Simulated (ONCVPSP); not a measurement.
## In (Z = 49): ONCV pseudisation with LDA (Perdew-Wang 92), scalar-relativistic reference atom.

ONCVPSP 4.0.1 was run on this input:

```
# ATOM AND REFERENCE CONFIGURATION
# atsym  z   nc   nv     iexc    psfile
  In 49.00    9    2  -001012      upf
#
#   n    l    f
    1    0    2.00
    2    0    2.00
    2    1    6.00
    3    0    2.00
    3    1    6.00
    3    2   10.00
    4    0    2.00
    4    1    6.00
    4    2   10.00
    5    0    2.00
    5    1    1.00
#
# PSEUDOPOTENTIAL AND OPTIMIZATION
# lmax
    1
#
#   l,   rc,      ep,       ncon, nbas, qcut
    0    2.30    0.00    4    7    3.20
    1    2.20    0.00    3    6    3.60
#
# LOCAL POTENTIAL
# lloc, lpopt,  rc(5),   dvloc0
    4    5    2.20    1.00
#
# VANDERBILT-KLEINMAN-BYLANDER PROJECTORs
# l, nproj, debl
    0    3    1.70
    1    2    2.20
#
# MODEL CORE CHARGE
# icmod, fcfact, rcfact
    3    4.25    1.35
#
# LOG DERIVATIVE ANALYSIS
# epsh1, epsh2, depsh
   -2.00    5.00    0.02
#
# OUTPUT GRID
# rlmax, drl
    6.00    0.01
#
# TEST CONFIGURATIONS
# ncnf
    4
# nvcnf
#   n    l    f
    2
    5    0    2.00
    5    1    0.00
#
    2
    5    0    1.00
    5    1    0.00
#
    2
    5    0    2.00
    5    1    0.50
#
    2
    5    0    0.00
    5    1    3.00
#
```

Command:

```bash
oncvpsp.x < In.dat > In.out
```

The program printed (shortened: citation, most of the input echo, consistency checks and plot data are left out):

```
ONCVPSP  (Optimized Norm-Conservinng Vanderbilt PSeudopotential)
scalar-relativistic version 4.0.1

#   n    l    f        energy (Ha)
    1    0    2.00    -1.0187332E+03
    2    0    2.00    -1.5256709E+02
    2    1    6.00    -1.3702277E+02
    3    0    2.00    -2.8931181E+01
    3    1    6.00    -2.3840476E+01
    3    2   10.00    -1.5912643E+01
    4    0    2.00    -4.3903327E+00
    4    1    6.00    -2.8683547E+00
    4    2   10.00    -6.8785574E-01
    5    0    2.00    -3.1170944E-01
    5    1    1.00    -9.9150108E-02

Reference configufation results
  iterations    23
  all-electron total energy (Ha)   -5.87644709D+03

Begin loop to  construct optimized pseudo wave functions
and semi-local pseudopoentials for all angular momenta

   Wellstate for l =  0  n =  7
     eigenvalue =   1.3883
     asymptotic potential =   1.8883
     half-point radius =  4.9326

   Wellstate for l =  0  n =  8
     eigenvalue =   3.0883
     asymptotic potential =   3.5883
     half-point radius =  4.5253

Calculating optimized projector #   1

 for l=   0

    Fraction of norm inside rc  0.431809
    Optimizing pswf for qcut=   3.19 a_B^-1,  ecut=   5.10 Ha
    Residual kinetic energy error=  1.15D-03 Ha

    Energy error per electron        Cutoff
         Ha          eV             Ha
         0.01000     0.27211        3.41
         0.00100     0.02721        5.54
         0.00010     0.00272       18.48
         0.00001     0.00027       23.06

Calculating optimized projector #   2

 for l=   0

    Fraction of norm inside rc  0.118950
    Optimizing pswf for qcut=   3.19 a_B^-1,  ecut=   5.10 Ha
    Residual kinetic energy error=  4.29D-03 Ha

    Energy error per electron        Cutoff
         Ha          eV             Ha
         0.01000     0.27211        4.65
         0.00100     0.02721        7.94
         0.00010     0.00272       18.51
         0.00001     0.00027       23.80

Calculating optimized projector #   3

 for l=   0

    Fraction of norm inside rc  0.109845
    Optimizing pswf for qcut=   3.19 a_B^-1,  ecut=   5.10 Ha
    Residual kinetic energy error=  9.35D-02 Ha

    Energy error per electron        Cutoff
         Ha          eV             Ha
         0.01000     0.27211        7.22
         0.00100     0.02721       14.57
         0.00010     0.00272       37.63
         0.00001     0.00027       44.45

   Wellstate for l =  1  n =  7
     eigenvalue =   2.1008
     asymptotic potential =   2.6008
     half-point radius =  4.3716

Calculating optimized projector #   1

 for l=   1

    Fraction of norm inside rc  0.144135
    Optimizing pswf for qcut=   3.60 a_B^-1,  ecut=   6.47 Ha
    Residual kinetic energy error=  6.19D-05 Ha

    Energy error per electron        Cutoff
         Ha          eV             Ha
         0.01000     0.27211        1.03
         0.00100     0.02721        4.34
         0.00010     0.00272        6.13
         0.00001     0.00027       12.03

Calculating optimized projector #   2

 for l=   1

    Fraction of norm inside rc  0.138157
    Optimizing pswf for qcut=   3.60 a_B^-1,  ecut=   6.47 Ha
    Residual kinetic energy error=  3.51D-03 Ha

    Energy error per electron        Cutoff
         Ha          eV             Ha
         0.01000     0.27211        5.65
         0.00100     0.02721       11.09
         0.00010     0.00272       34.84
         0.00001     0.00027       74.77

Construct Vanderbilt / Kleinmman-Bylander projectors

B matrix Hermiticity error, ll=   0
   1   2   -9.3721E-05
   1   3    1.6760E-04
   2   3    8.3220E-05

  Orthonormal projector coefficients  6.6450E+00  1.6680E+00  2.3920E-01

B matrix Hermiticity error, ll=   1
   1   2   -8.8225E-05

  Orthonormal projector coefficients  2.3857E+00  3.4512E-01

Model core correction analysis
  based on d2Exc/dn_idn_j

d2excae - all-electron derivatives

   -2.381030D-02   -1.938628D-02
   -1.938194D-02   -2.459310D-02

d2excps - pseudofunction derivatives with no core correction

   -4.094996D-02   -2.692828D-02
   -2.693020D-02   -2.852616D-02

rms 2nd derivative error    1.028464E-02

rmatch, rhocmatch    2.1739    0.2625

Teter function model core charge with specified parameters

d2excps - pseudofunction derivatives with core correction

   -2.846254D-02   -2.107901D-02
   -2.107502D-02   -2.523464D-02

rms 2nd derivative error    2.635657E-03

Pseudoatom total energy   -2.002581

Diagnostic tests using Vanderbilt-Kleinman-Bylander pseudopotentials
  1 or more projectors used as specified by nproj input data

   l    rcore       rmatch      e in        delta e   norm test  slope test

   0   2.3078745   2.3779466  -0.3117094  -0.0000010   1.0000350   1.0000472
   0   2.3078745   2.3779466   1.3882906   0.0000031   1.0001928   1.0001928
   0   2.3078745   2.3779466   3.0882906   0.0000583   1.0002377   1.0002377

   1   2.2000287   2.2668263  -0.0991501  -0.0000016   0.9999957   1.0000387
   1   2.2000287   2.2668263   2.1008499   0.0000179   1.0003436   1.0003436

 Testing for bound ghosts
   n   l    E NL Schr. Eq   E Basis Diag.   E Cutoff

   1   0       -0.311710       -0.310116     49.00

   2   1       -0.099152       -0.079391     31.39

 Testing for highly-localized positive-energy ghosts
       l    <radius>/rc     E Basis Diag.   E Cutoff

       0        0.334744        5.106836     49.00  WARNING - GHOST(+)

Test configuration 0

   n   l     f        eae           eps        diff
   1   0  2.0000-1018.73317002
   2   0  2.0000 -152.56709175
   2   1  6.0000 -137.02277039
   3   0  2.0000  -28.93118056
   3   1  6.0000  -23.84047632
   3   2 10.0000  -15.91264347
   4   0  2.0000   -4.39033271
   4   1  6.0000   -2.86835474
   4   2 10.0000   -0.68785574
   5   0  2.0000   -0.31170944   -0.31171049   -1.04D-06
   5   1  1.0000   -0.09915011   -0.09915175   -1.64D-06

    Total energies and differences
      AE_ref= -5.87644709D+03  AE_tst= -5.87644709D+03  dif=  0.00D+00
      PS_ref= -2.00258124D+00  PS_tst= -2.00258124D+00  dif= -8.88D-16
      PSP excitation error=  8.88D-16

Test configuration 1

   n   l     f        eae           eps        diff
   1   0  2.0000-1019.01264855
   2   0  2.0000 -152.84497095
   2   1  6.0000 -137.30084937
   3   0  2.0000  -29.20893365
   3   1  6.0000  -24.11824509
   3   2 10.0000  -16.19032424
   4   0  2.0000   -4.66820987
   4   1  6.0000   -3.14633634
   4   2 10.0000   -0.96492445
   5   0  2.0000   -0.56235189   -0.56447480   -2.12D-03

    Total energies and differences
      AE_ref= -5.87644709D+03  AE_tst= -5.87624171D+03  dif=  2.05D-01
      PS_ref= -2.00258124D+00  PS_tst= -1.79669282D+00  dif=  2.06D-01
      PSP excitation error= -5.10D-04

Test configuration 2

   n   l     f        eae           eps        diff
   1   0  2.0000-1019.40825158
   2   0  2.0000 -153.23585526
   2   1  6.0000 -137.69202763
   3   0  2.0000  -29.60032139
   3   1  6.0000  -24.50962038
   3   2 10.0000  -16.58139384
   4   0  2.0000   -5.05944798
   4   1  6.0000   -3.53737936
   4   2 10.0000   -1.35093552
   5   0  1.0000   -0.88648238   -0.89509321   -8.61D-03

    Total energies and differences
      AE_ref= -5.87644709D+03  AE_tst= -5.87551938D+03  dif=  9.28D-01
      PS_ref= -2.00258124D+00  PS_tst= -1.06907202D+00  dif=  9.34D-01
      PSP excitation error= -5.80D-03

Test configuration 3

   n   l     f        eae           eps        diff
   1   0  2.0000-1018.86382215
   2   0  2.0000 -152.69716425
   2   1  6.0000 -137.15291803
   3   0  2.0000  -29.06121636
   3   1  6.0000  -23.97051836
   3   2 10.0000  -16.04265172
   4   0  2.0000   -4.52047011
   4   1  6.0000   -2.99854696
   4   2 10.0000   -0.81775613
   5   0  2.0000   -0.43071125   -0.43140583   -6.95D-04
   5   1  0.5000   -0.20351161   -0.20386983   -3.58D-04

    Total energies and differences
      AE_ref= -5.87644709D+03  AE_tst= -5.87637202D+03  dif=  7.51D-02
      PS_ref= -2.00258124D+00  PS_tst= -1.92742440D+00  dif=  7.52D-02
      PSP excitation error= -8.79D-05

Test configuration 4

   n   l     f        eae           eps        diff
   1   0  2.0000-1018.84996730
   2   0  2.0000 -152.68125279
   2   1  6.0000 -137.13680535
   3   0  2.0000  -29.04696323
   3   1  6.0000  -23.95619473
   3   2 10.0000  -16.02808066
   4   0  2.0000   -4.50703026
   4   1  6.0000   -2.98483232
   4   2 10.0000   -0.79981124
   5   1  3.0000   -0.14656746   -0.14744308   -8.76D-04

    Total energies and differences
      AE_ref= -5.87644709D+03  AE_tst= -5.87600004D+03  dif=  4.47D-01
      PS_ref= -2.00258124D+00  PS_tst= -1.55436204D+00  dif=  4.48D-01
      PSP excitation error= -1.18D-03
```

The run took about 4.1 s on one core of a shared server CPU.
